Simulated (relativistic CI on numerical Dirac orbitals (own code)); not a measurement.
**Electric-dipole transitions in Ts46+**

These numbers are calculated, not measured: Dirac-Coulomb-Breit CI, KLI orbitals optimised for each configuration, model QED (radiative potential, 1s self-energy scaled to tabulated hydrogen-like ionisation energies up to Z = 110 and extrapolated), unscaled Slater integrals (own radial code, finite nucleus).

CI space (outside the closed core [Kr] 4d10 4f14): 5s2 5p6 5d3, 5s2 5p6 5d2 5f, 5s2 5p5 5d4, 5s2 5p6 5d2 5g, 5s2 5p6 5d2 6s, 5s 5p6 5d4, 5s2 5p6 5d 5f 6s, 5s2 5p6 5d2 6p, 5s2 5p6 5d 5f 5g, 5s 5p6 5d3 5f, 5s2 5p6 5d 5f2, 5s2 5p6 5f3, 5s2 5p6 5f2 5g, 5s2 5p6 5f2 6s, 5s2 5p6 5f2 6p, 5s2 5p6 5d 5g2, 5s2 5p6 5f 5g2, 5s2 5p6 5g3, 5s2 5p6 5g2 6s, 5s2 5p6 5g2 6p, 5s2 5p6 5d 6s2, 5s2 5p6 5f 6s2, 5s2 5p6 5g 6s2, 5s2 5p6 6s2 6p, 5p6 5d5, 5p5 5d6, 5s2 5p6 5d 5g 6s, 5s2 5p6 5f 5g 6s, 5s2 5p6 5g 6s 6p. Double excitations out of closed p, d and f shells are left out; levels of such configurations are missing from the list, as are those of other unlisted configurations, and high levels can miss mixing partners. These lack a partner that the ground configuration has and come out too high: 5s 5p6 5d3 5f.

```
λ vac (nm)                     Lower                          Upper   A (s⁻¹)        gf  Branching (%)
    3.9635    5s2 5p6 5d3 4F_5/2 [2]   5s2 5p6 5d2 5f 2F°_7/2 [158]  1.09e+12  2.05e+00           23.5
    3.9782    5s2 5p6 5d3 4P_3/2 [3]   5s2 5p6 5d2 5f 2D°_5/2 [160]  1.55e+12  2.21e+00           22.2
    3.9901    5s2 5p6 5d3 2D_3/2 [1]    5s2 5p6 5d2 5f 2F°_5/2 [89]  7.52e+12  1.08e+01           94.9
    3.9978    5s2 5p6 5d3 2H_9/2 [5]  5s2 5p6 5d2 5f 2I°_11/2 [161]  3.25e+12  9.34e+00           78.9
    4.0170    5s2 5p6 5d3 4F_5/2 [2]   5s2 5p6 5d2 5f 4G°_7/2 [145]  3.18e+12  6.16e+00           48.1
    4.0218    5s2 5p6 5d3 4P_3/2 [3]   5s2 5p6 5d2 5f 4D°_3/2 [149]  4.57e+12  4.43e+00           60.1
    4.0315    5s2 5p6 5d3 2H_9/2 [5]   5s2 5p6 5d2 5f 2H°_9/2 [153]  1.37e+12  3.34e+00           21.7
    4.0316    5s2 5p6 5d3 4F_5/2 [2]   5s2 5p6 5d2 5f 4G°_5/2 [143]  4.10e+12  6.00e+00           56.1
    4.0319    5s2 5p6 5d3 2G_7/2 [6]   5s2 5p6 5d2 5f 2H°_9/2 [153]  4.44e+12  1.08e+01           70.2
    4.0460    5s2 5p6 5d3 2H_9/2 [5]  5s2 5p6 5d2 5f 2H°_11/2 [151]  5.27e+12  1.55e+01           91.1
    4.0482    5s2 5p6 5d3 4P_1/2 [4]   5s2 5p6 5d2 5f 4D°_3/2 [149]  2.32e+12  2.28e+00           30.5
    4.0494    5s2 5p6 5d3 2G_7/2 [6]   5s2 5p6 5d2 5f 2G°_9/2 [150]  1.62e+12  3.98e+00           49.2
    4.0553    5s2 5p6 5d3 4P_3/2 [3]   5s2 5p6 5d2 5f 4G°_5/2 [143]  2.63e+12  3.89e+00           35.9
    4.0716    5s2 5p6 5d3 2G_7/2 [6]   5s2 5p6 5d2 5f 4G°_7/2 [145]  2.96e+12  5.89e+00           44.7
    4.0748    5s2 5p6 5d3 2D_3/2 [1]    5s2 5p6 5d2 5f 2D°_3/2 [76]  5.48e+12  5.46e+00           93.3
    4.0970    5s2 5p6 5d3 4F_7/2 [8]   5s2 5p6 5d2 5f 2F°_7/2 [197]  2.98e+12  5.99e+00           47.0
    4.1143    5s2 5p6 5d3 4F_7/2 [8]   5s2 5p6 5d2 5f 4G°_9/2 [195]  2.89e+12  7.33e+00           49.4
    4.1208    5s2 5p6 5d3 2D_5/2 [7]   5s2 5p6 5d2 5f 2D°_5/2 [160]  4.53e+12  6.92e+00           64.8
    4.1236    5s2 5p6 5d3 4F_9/2 [9]  5s2 5p6 5d2 5f 4G°_11/2 [199]  4.02e+12  1.23e+01           65.1
    4.1291    5s2 5p6 5d3 2D_5/2 [7]   5s2 5p6 5d2 5f 2D°_3/2 [159]  3.47e+12  3.55e+00           84.8
    4.1297    5s2 5p6 5d3 2D_5/2 [7]   5s2 5p6 5d2 5f 2F°_7/2 [158]  1.88e+12  3.84e+00           40.5
    4.1352    5s2 5p6 5d3 2D_5/2 [7]   5s2 5p6 5d2 5f 2F°_7/2 [156]  2.78e+12  5.71e+00           71.9
    4.1443    5s2 5p6 5d3 4F_9/2 [9]   5s2 5p6 5d2 5f 4G°_9/2 [195]  2.68e+12  6.90e+00           45.8
    4.1457   5s2 5p6 5d3 4P_5/2 [12]   5s2 5p6 5d2 5f 2D°_5/2 [200]  2.96e+12  4.58e+00           49.6
    4.1739  5s2 5p6 5d3 2H_11/2 [13]  5s2 5p6 5d2 5f 4G°_11/2 [199]  2.11e+12  6.62e+00           34.2
    4.1856    5s2 5p6 5d3 4F_5/2 [2]   5s2 5p6 5d2 5f 2F°_7/2 [126]  1.59e+12  3.34e+00           48.0
    4.1926    5s2 5p6 5d3 4F_5/2 [2]   5s2 5p6 5d2 5f 2P°_3/2 [122]  2.18e+12  2.29e+00           55.5
    4.2165    5s2 5p6 5d3 4P_3/2 [3]   5s2 5p6 5d2 5f 4P°_1/2 [125]  3.67e+12  1.96e+00           83.3
    4.2232    5s2 5p6 5d3 2H_9/2 [5]   5s2 5p6 5d2 5f 2H°_9/2 [130]  3.17e+12  8.47e+00           79.2
    4.5887    5s2 5p6 5d3 4F_9/2 [9]      5s2 5p5 5d4 2G°_9/2 [176]  1.11e+12  3.49e+00           26.6
    4.6044    5s2 5p6 5d3 4F_7/2 [8]   5s2 5p6 5d2 5f 2F°_7/2 [173]  1.46e+12  3.72e+00           38.3
    4.6235   5s2 5p6 5d3 4P_5/2 [12]   5s2 5p6 5d2 5f 2F°_7/2 [177]  1.54e+12  3.94e+00           39.4
    4.6431    5s2 5p6 5d3 4F_7/2 [8]   5s2 5p6 5d2 5f 2G°_9/2 [169]  9.42e+11  3.04e+00           28.4
    4.6464   5s2 5p6 5d3 2F_7/2 [14]   5s2 5p6 5d2 5f 2D°_5/2 [180]  2.63e+12  5.11e+00           65.7
    4.6510  5s2 5p6 5d3 2H_11/2 [13]      5s2 5p5 5d4 2G°_9/2 [176]  2.74e+12  8.87e+00           65.8
    4.6547    5s2 5p6 5d3 4F_7/2 [8]      5s2 5p5 5d4 4D°_5/2 [168]  1.51e+12  2.94e+00           44.9
    4.6597    5s2 5p6 5d3 4F_9/2 [9]  5s2 5p6 5d2 5f 2H°_11/2 [172]  9.51e+11  3.71e+00           25.8
    4.6681    5s2 5p6 5d3 4F_9/2 [9]      5s2 5p5 5d4 2G°_7/2 [171]  1.79e+12  4.68e+00           49.2
    4.7239  5s2 5p6 5d3 2H_11/2 [13]  5s2 5p6 5d2 5f 2H°_11/2 [172]  2.74e+12  1.10e+01           74.1
    4.7476    5s2 5p6 5d3 2H_9/2 [5]       5s2 5p5 5d4 2G°_7/2 [91]  2.01e+12  5.43e+00           65.7
    4.8200  5s2 5p6 5d3 2H_11/2 [13]  5s2 5p6 5d2 5f 2K°_13/2 [165]  1.35e+12  6.57e+00          100.0
    4.8367    5s2 5p6 5d3 2H_9/2 [5]    5s2 5p6 5d2 5f 4H°_9/2 [87]  1.09e+12  3.81e+00           75.3
    4.8476    5s2 5p6 5d3 2D_5/2 [7]    5s2 5p6 5d2 5f 4F°_7/2 [96]  9.65e+11  2.72e+00           77.4
    4.8621    5s2 5p6 5d3 2D_5/2 [7]       5s2 5p5 5d4 2D°_5/2 [94]  1.29e+12  2.74e+00           53.6
    4.9042    5s2 5p6 5d3 2H_9/2 [5]   5s2 5p6 5d2 5f 4I°_11/2 [81]  8.81e+11  3.81e+00           99.1
```

Terms are leading LS components. Brackets give the number of a level in order of energy, since labels repeat. The list gives strong lines, with weight on those to low levels, without lines whose two gauges differ by over a factor of 2.5, among the lowest 200 of 2471 levels, so that lines to higher ones, which can be the strongest, are missing. Levels whose partners in the same complex of configurations lie outside the list can be far off, and so can their lines. Rates are taken at the computed energies, electric ones in the length gauge.

At this charge energies of transitions that change n are usually good to better than 1 %, and those within a shell (Δn = 0) to a few per cent.

LS names give the leading component of a level, which can be under half, so a name can repeat, a term be missing and a line seem to break the LS rules.

Cost: the run behind this needed 3.3 s on one thread of Arm Neoverse V1. The host was shared, so the time is rough.
